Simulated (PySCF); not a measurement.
Ionisation energy of Cf⁶⁵⁺ by level of theory

Cf⁶⁵⁺ [Ar] 3d10 4s2 4p3 (4S) → Cf⁶⁶⁺ [Ar] 3d10 4s2 4p2 (3P), as a difference of total energies. Calculation: PySCF 2.14, in an even-tempered Gaussian basis (17 s from 11 bohr⁻², ratio 2.5; 14 p from 14 bohr⁻², ratio 2.5; 7 d from 26 bohr⁻², ratio 2.5; 4 f from 67 bohr⁻², ratio 2.7; 4 g from 100 bohr⁻², ratio 2.7); the spin-free X2C one-electron Hamiltonian (Gaussian nucleus). Correlated levels: outer shells: [Ne] frozen; virtual orbitals above 40 to 60 times the deepest correlated orbital energy dropped. The calculations carry no spin-orbit coupling.

| method | ionisation energy (eV) |
| --- | --- |
| UHF | 4710.7 |
| LDA | 4711.7 |
| PBE | 4711.2 |
| PBE0 | 4711.4 |
| r2SCAN | 4712.5 |
| BHandHLYP | 4711.9 |
| M06-L | 4710.5 |
| MP2 (outer shells) | 4712.0 |
| SCS-MP2 (outer shells) | 4711.6 |

Spin-orbit coupling is strong in these open shells (close to jj coupling). The scalar numbers leave it out and a first-order estimate fails, so it can dominate the gap to the real levels.

Breit and QED terms and the two-electron picture change are absent.

For comparison: 4570 ± 30 eV (theoretical estimate listed by NIST; NIST Atomic Spectra Database, ionization energies).
